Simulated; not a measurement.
Reactions of C2H10BN3, SMILES `CN(C)B(N)N`.

Gas-phase electronic energies from the program, PBE0-D4/def2-TZVP geometries. CBS: MP2 limit from def2 TZ/QZ plus the TZ coupled-cluster correction, frozen cores. This one scheme is used for every species, atoms too. For atomizations the MP2-based limit and the directly extrapolated one differ by several kJ/mol either way, and by 10 to 25 for some Ge, Se and Sn compounds, so smaller differences from it don't rank the levels. DFT in def2-TZVPP. B3LYP here is the variant with VWN-RPA as its local correlation; programs differ in this. Open shells (•) are unrestricted, without spin–orbit coupling. Spin–orbit coupling would lower the free atoms: a little for B, C. Each species was taken in one conformer, which may not be the lowest.

```tsv
reaction	B97M-V (eV)	B3LYP-D4 (eV)	LDA (SPW92) (eV)	revPBE-D4 (eV)	CCSD(T)/CBS(def2) (eV)
`CN(C)B(N)N` + H₂ → `CN(C)BN` + NH₃	0.37	0.38	0.47	0.42	0.37
`CN(C)B(N)N` + H₂S → `NB(N)S` + dimethylamine	0.15	0.19	0.27	0.12	0.19
`CN(C)B(N)N` + H₂O → `NB(N)O` + dimethylamine	-0.37	-0.32	-0.22	-0.25	-0.28
`CN(C)B(N)N` → B• + 2 C• + 10 H• + 3 N•	64.22	64.64	73.63	64.12	64.06
`CN(C)B(N)N` → `NBN` + `C=NC`	1.82	1.74	2.31	1.77	1.83
`CN(C)B(N)N` + NH₃ → `NB(N)N` + dimethylamine	0.06	0.04	0.11	0.09	0.06
`CN(C)B(N)N` + HCl → `NB(N)Cl` + dimethylamine	-0.25	-0.20	-0.09	-0.21	-0.18
`CN(C)B(N)N` → `N[B]N`• + `C[N]C`•	4.87	4.79	5.57	4.69	5.10
`CN(C)B(N)N` + silanol → `NB(N)O[SiH3]` + dimethylamine	-0.49	-0.46	-0.31	-0.36	-0.42
```

Largest T1 diagnostic: 0.014, for B•.

Wall times of runs on species here (2 to 16 atoms): revPBE-D4/def2-TZVPP single point (18 runs), 0.1 to 3.9 s each; PBE-D4/def2-TZVPP single point (18 runs), 0.1 to 4.3 s each; PBE0-D4/def2-TZVP relaxation (18 runs), 0.15 to 57 s each; PBE0-D4/def2-TZVP vibrational analysis (17 runs), 0.15 s to 5.5 min each. They ran on 2 to 4 threads of various AMD EPYC and Arm Neoverse processors (where recorded). Some hosts were shared, and the program was a development build.
